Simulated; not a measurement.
Results of a calculation; reference values are marked as such.
Hf V, configuration [Xe] 4f14.

Code: a radial shooting solver on a logarithmic mesh with Libxc functionals. Model: scalar-relativistic Kohn-Sham, exchange-only PBE, spin-polarised, spherical densities, point nucleus.

Energy parts (hartree):
| part | energy |
|---|---|
| total | -15071.2556 |
| kinetic | 16520.2156 |
| electron-nucleus | -37088.4508 |
| Hartree | 5799.2525 |
| exchange | -302.2729 |

Orbitals (lengths in bohr, moments of r in powers of bohr; <r^-3> diverges for s and p1/2):
orbital  occ.  eigenvalue (hartree)       <r^4>  <r^-3>   <1/r>
1s          2             -2400.835   6.616e-07       -   83.84
2s          2             -411.8065   0.0001006       -   19.57
2p          6             -361.7461  0.00007815   17790   17.85
3s          2             -94.94815    0.003730       -   7.240
3p          6             -79.99643    0.003987    3924   6.712
3d         10             -62.31220    0.003093   510.1   6.350
4s          2             -20.28666     0.08911       -   3.067
4p          6             -15.38319      0.1189   899.7   2.792
4d         10              -9.05031      0.1799   99.15   2.475
4f         14              -2.07282      0.8390   15.62   1.924
5s          2              -3.91105       2.965       -   1.182
5p          6              -2.73169       5.682   124.7  0.9970

The highest occupied level is 4f at -56.404 eV. The density falls to 0.001 e/bohr^3 at r = 2.90 bohr.

Time and hardware: the run behind this took 0.24 s of wall time on one thread (processor not recorded).
